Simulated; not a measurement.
Reaction (formal exchange of groups at a B–C bond): `C[BH][ZnH]` + `C#C` → `C#C[BH][ZnH]` + CH₄

Program: an electronic-structure code. Geometries: PBE0-D4/def2-TZVP. ΔE: electronic, gas phase. CBS: MP2 limit from def2 TZ/QZ plus the TZ coupled-cluster correction, frozen cores. This one scheme is used for every species. Functionals use def2-TZVPP. Scalar relativity is left out up to krypton.

`C[BH][ZnH]`:

```xyz
8

C    -1.156    0.309    0.006
B     0.308    0.190   -0.507
Zn    1.910   -0.622    0.557
H    -1.317    0.250    1.083
H    -1.719    1.149   -0.411
H    -1.628   -0.593   -0.427
H     0.487    0.543   -1.646
H     3.116   -1.225    1.346
```

`C#C`:

Cartesian coordinates in Å:
```
C -0.100 0.123 -0.577
C 0.100 -0.123 0.577
H -0.278 0.343 -1.604
H 0.278 -0.343 1.604
```

`C#C[BH][ZnH]`:

```xyz
7

C     1.257    1.496   -0.820
C     0.299    0.902   -0.370
B    -0.842    0.115    0.191
Zn   -0.561   -1.868    0.750
H     2.090    2.029   -1.216
H    -1.894    0.678    0.296
H    -0.349   -3.352    1.168
```

CH₄:

Cartesian coordinates in Å:
```
C 0.000 0.000 0.000
H 0.255 -0.641 -0.844
H 0.610 -0.273 0.861
H -1.054 -0.127 0.246
H 0.189 1.040 -0.264
```

| species | PBE-QIDH energy (Eh) |
| --- | --- |
| `C[BH][ZnH]` | -1844.73198 |
| `C#C` | -77.24436 |
| `C#C[BH][ZnH]` | -1881.53268 |
| CH₄ | -40.47140 |

Problem. Work out ΔE.

Solution. ΔE = (-1881.53268) + (-40.47140) − (-1844.73198) − (-77.24436) = -0.02774 Eh = -17.4 kcal/mol. CCSD(T)/CBS gives -16.4 kcal/mol.

Largest T1 diagnostic among the species: 0.016.

Leaving LDA and LC-ωPBE aside and taking each functional with its dispersion term where it has one, the values, not all of them listed here, spread over 3.5 kcal/mol, from B97M-V to ωB97X-V. LDA lies +0.8 kcal/mol from PBE without D4. From PBE to PBE0 (25 % exact exchange), in def2-TZVPP and without D4, ΔE moves by +0.9 kcal/mol. At CCSD(T), def2-SVP lies −0.9 kcal/mol from the extrapolated value and def2-TZVPP −0.4 kcal/mol.

Wall times of runs on species here (4 to 8 atoms): CCSD(T)/def2-SVP single point (2 runs), 0.2 to 0.25 s each; CCSD(T)/def2-TZVPP single point (2 runs), 0.55 to 1.1 s each; LC-wPBE/def2-TZVPP single point (2 runs), 2.7 to 2.8 s each; wB97X-V/def2-TZVPP single point (4 runs), 0.75 to 8.5 s each; PBE0-D4/def2-TZVP relaxation (4 runs), 0.85 to 38 s each; PBE0-D4/def2-TZVP vibrational analysis (4 runs), 1.7 s to 1.8 min each. They ran on 2 threads of Arm Neoverse V1 or Arm Neoverse V2 (where recorded). Some hosts were shared, and the program was a development build.
